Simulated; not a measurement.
Correlation energies from several functionals, in hartree. Species: F2+ [He] 2s2 2p3; In3+ [Kr] 4d10; Si2+ [Ne] 3s2; Fr4+ [Hg] 6p3; Xe [Xe]. Calculated with a radial shooting solver on a logarithmic mesh with Libxc functionals: non-relativistic Kohn-Sham, exchange-only PBE, spin-polarised, spherical densities, point nucleus. Every spin shell is full or empty, so the densities are truly spherical. Functionals are evaluated on that one density, not self-consistently.

\begin{tabular}{lrrrrr}
functional & F2+ & In3+ & Si2+ & Fr4+ & Xe \\ \hline
PW92 & -0.48613 & -4.5269 & -0.96720 & -8.8823 & -5.1759 \\
VWN5 & -0.48895 & -4.5469 & -0.97183 & -8.9183 & -5.1978 \\
PZ & -0.47801 & -4.5248 & -0.96497 & -8.8894 & -5.1765 \\
P86 & -0.21367 & -2.8468 & -0.49414 & -5.8704 & -3.3055 \\
PW91 & -0.21738 & -2.7234 & -0.47897 & -5.6088 & -3.1443 \\
OP (B88) & -0.22013 & -2.3320 & -0.47852 & -4.4839 & -2.6643 \\
TPSS & -0.19910 & -2.5208 & -0.43693 & -5.2184 & -2.9157 \\
B95 & -0.22152 & -3.0780 & -0.51672 & -6.5345 & -3.5513 \\
\end{tabular}

Run times: 5 timed runs behind this took 0.1 to 0.33 s of wall time each (median 0.21 s), on one thread (processor not recorded).
